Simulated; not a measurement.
Starting geometry of a relaxation: CH5Si (intended: SMILES C[SiH2]), positions of C1 and Si2 exchanged.

```xyz
7

C      1.0433     0.1513    -0.3180
Si    -0.8131    -0.1236    -0.0492
H     -1.4157     0.4774    -0.7213
H     -1.0798    -1.1648    -0.2016
H     -1.0977     0.1424     0.9702
H      1.4978     1.4604     0.1331
H      1.8653    -0.9430     0.1868
```
Charge 0, spin multiplicity 2.

Task: Does this structure survive relaxation with PBE/def2-TZVP, unrestricted, and what comes out?

Result: After 7 energy evaluations the energy has fallen by 251.8 kcal/mol and it ends as an isomer of the intended structure, SMILES [CH2][SiH3]. No atom migrates: the exchange already left three H atoms on Si and two on C, and only the bond lengths and angles relax. Against the start: Newly counted as bonds: C1–H6 (1.46 → 1.09 Å), C1–H7 (1.46 → 1.09 Å). The end point (C1): very flat minimum (lowest mode 10i cm⁻¹; its symmetry is not resolved).

Final geometry:
```xyz
7

C      1.1025     0.1636    -0.0287
Si    -0.7220    -0.1145     0.0073
H     -1.4117     0.7621    -0.9931
H     -1.0398    -1.5456    -0.2866
H     -1.2967     0.2235     1.3536
H      1.5411     1.1637    -0.0668
H      1.8268    -0.6526     0.0144
```

Another start of this set ends 14.0 kcal/mol lower at this level (the intended structure, SMILES C[SiH2]; Cs). At the end point <S²> = 0.75. Bonds are judged by distance (1.2 times the sum of covalent radii, 1.32 for bridging hydrogen, 1.5 where pieces are held stiffly; atoms across a flat four-ring of two O, N, S or halogen bridges, and doubly bridged s-block atoms, are not joined).
